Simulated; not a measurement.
C₆H₁₄Cl₂O₂Ti⁻, that is Ti(OiPr)2Cl2 with one electron more. Total charge -1; doublet. Geometry PBE-D4/def2-SVP, that of the neutral singlet; atoms count from 1.

```
atom   x (Å)   y (Å)   z (Å)
 Ti1  -1.165   1.076  -0.226
  O2  -0.250   0.286  -1.503
  C3   0.976   0.108  -2.203
  C4   2.151   0.311  -1.245
  C5   0.999   1.064  -3.395
  H6   0.978  -0.946  -2.571
  H7   2.149   1.350  -0.853
  H8   3.113   0.133  -1.766
  H9   2.087  -0.387  -0.386
 H10   0.131   0.880  -4.059
 H11   0.949   2.113  -3.040
 H12   1.927   0.931  -3.986
 O13  -0.600   0.499   1.336
 C14  -0.500  -0.548   2.294
 C15  -0.440  -1.898   1.578
 C16  -1.674  -0.433   3.265
 H17   0.456  -0.380   2.845
 H18  -1.377  -2.069   1.006
 H19  -0.319  -2.722   2.309
 H20   0.413  -1.934   0.870
 H21  -1.677   0.559   3.759
 H22  -2.631  -0.551   2.717
 H23  -1.612  -1.215   4.048
Cl24  -3.314   0.509  -0.394
Cl25  -0.769   3.263  -0.396
```

Single mean-field runs in def2-TZVP are fitted with def2-universal-jkfit. The highest occupied level of the charge -1 doublet lies above zero (up to 0.70 eV). By energy differences its removal costs 0.84 eV (vertical, to the charge 0 singlet, at PBE0-D4/def2-TZVP); self-interaction error and the lack of diffuse functions both raise the level.

Estimate the Mulliken populations from the PBE0/def2-TZVP orbitals of the program.


```json
{"atom": "Ti1", "charge (e)": "1.11", "spin (α − β)": "0.96", "d electrons": "2.44"}
{"atom": "O2", "charge (e)": "-0.57", "spin (α − β)": "0.01", "d electrons": "–"}
{"atom": "C3", "charge (e)": "0.14", "spin (α − β)": "0.01", "d electrons": "–"}
{"atom": "C4", "charge (e)": "-0.36", "spin (α − β)": "0.00", "d electrons": "–"}
{"atom": "C5", "charge (e)": "-0.36", "spin (α − β)": "0.00", "d electrons": "–"}
{"atom": "H6", "charge (e)": "0.03", "spin (α − β)": "0.00", "d electrons": "–"}
{"atom": "H7", "charge (e)": "0.13", "spin (α − β)": "0.00", "d electrons": "–"}
{"atom": "H8", "charge (e)": "0.08", "spin (α − β)": "0.00", "d electrons": "–"}
{"atom": "H9", "charge (e)": "0.11", "spin (α − β)": "0.00", "d electrons": "–"}
{"atom": "H10", "charge (e)": "0.11", "spin (α − β)": "0.00", "d electrons": "–"}
{"atom": "H11", "charge (e)": "0.13", "spin (α − β)": "0.00", "d electrons": "–"}
{"atom": "H12", "charge (e)": "0.07", "spin (α − β)": "0.00", "d electrons": "–"}
{"atom": "O13", "charge (e)": "-0.57", "spin (α − β)": "0.01", "d electrons": "–"}
{"atom": "C14", "charge (e)": "0.14", "spin (α − β)": "0.01", "d electrons": "–"}
{"atom": "C15", "charge (e)": "-0.36", "spin (α − β)": "0.00", "d electrons": "–"}
{"atom": "C16", "charge (e)": "-0.36", "spin (α − β)": "0.00", "d electrons": "–"}
{"atom": "H17", "charge (e)": "0.03", "spin (α − β)": "0.00", "d electrons": "–"}
{"atom": "H18", "charge (e)": "0.13", "spin (α − β)": "0.00", "d electrons": "–"}
{"atom": "H19", "charge (e)": "0.08", "spin (α − β)": "0.00", "d electrons": "–"}
{"atom": "H20", "charge (e)": "0.11", "spin (α − β)": "0.00", "d electrons": "–"}
{"atom": "H21", "charge (e)": "0.11", "spin (α − β)": "0.00", "d electrons": "–"}
{"atom": "H22", "charge (e)": "0.13", "spin (α − β)": "0.00", "d electrons": "–"}
{"atom": "H23", "charge (e)": "0.07", "spin (α − β)": "0.00", "d electrons": "–"}
{"atom": "Cl24", "charge (e)": "-0.57", "spin (α − β)": "0.00", "d electrons": "–"}
{"atom": "Cl25", "charge (e)": "-0.57", "spin (α − β)": "0.00", "d electrons": "–"}
```
Mulliken values and Mayer orders depend strongly on the basis.

Where does the spin sit?

Summed by element: Ti 0.96, O 0.01, C 0.02, H 0.00, Cl 0.01, of 1 unpaired in all. Largest on single atoms: Ti1 0.96, C14 0.01, C3 0.01.

And the Mayer bond orders between bonded heavy atoms (over 0.3)?

Ti1–O2 0.85 (1.76 Å); Ti1–O13 0.85 (1.76 Å); Ti1–Cl24 0.77 (2.23 Å); Ti1–Cl25 0.77 (2.23 Å); O2–C3 1.06 (1.42 Å); C3–C4 0.98 (1.53 Å); C3–C5 0.98 (1.53 Å); O13–C14 1.06 (1.42 Å); C14–C15 0.98 (1.53 Å); C14–C16 0.98 (1.53 Å).
